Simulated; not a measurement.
Isoelectronic series with 17 electrons, each ion in its NIST ground configuration. Calculated with a radial shooting solver on a logarithmic mesh with Libxc functionals: scalar-relativistic Kohn-Sham, PBE, spin-polarised, spherical densities, finite nucleus; open shells are filled with parallel spins first (spin-orbit coupling, left out, can overturn this in heavy ions); Fermi nuclear charge, rms radius of each element as measured or else 0.836 A^(1/3) + 0.57 fm. Total energies (hartree) and orbital eigenvalues (Ry):

| ion | configuration | E (hartree) | 3p down | 3p up |
|---|---|---|---|---|
| Cl | [Ne] 3s2 3p5 | -461.44085 | -0.59676 | -0.66122 |
| Mn8+ | [Ne] 3s2 3p5 | -1136.68829 | -15.35018 | -15.50831 |
| As16+ | [Ne] 3s2 3p5 | -2129.85949 | -44.90798 | -45.15402 |
| Nb24+ | [Ne] 3s2 3p5 | -3450.11666 | -89.13385 | -89.46739 |
| In32+ | [Ne] 3s2 3p5 | -5110.63366 | -148.2551 | -148.6767 |
| La40+ | [Ne] 3s2 3p5 | -7128.9733 | -222.6242 | -223.1349 |
| Tb48+ | [Ne] 3s2 3p5 | -9528.0749 | -312.6963 | -313.2975 |
| Ta56+ | [Ne] 3s2 3p5 | -12337.7210 | -419.0295 | -419.7231 |
| Ac72+ | [Ne] 3s2 3p5 | -19358.2674 | -683.2724 | -684.1579 |
| Bk80+ | [Ne] 3s2 3p5 | -23691.9499 | -842.8933 | -843.8796 |
| Db88+ | [Ne] 3s2 3p5 | -28697.1063 | -1022.228 | -1023.320 |

Estimate the row of Tl64+ ([Ne] 3s2 3p5).

Answer. E (hartree) -15597.1790; 3p down -542.2920; 3p up -543.0801.

Timing: 12 timed runs behind this needed 0.15 to 0.22 s of wall time each (median 0.16 s), on one thread (processor not recorded).
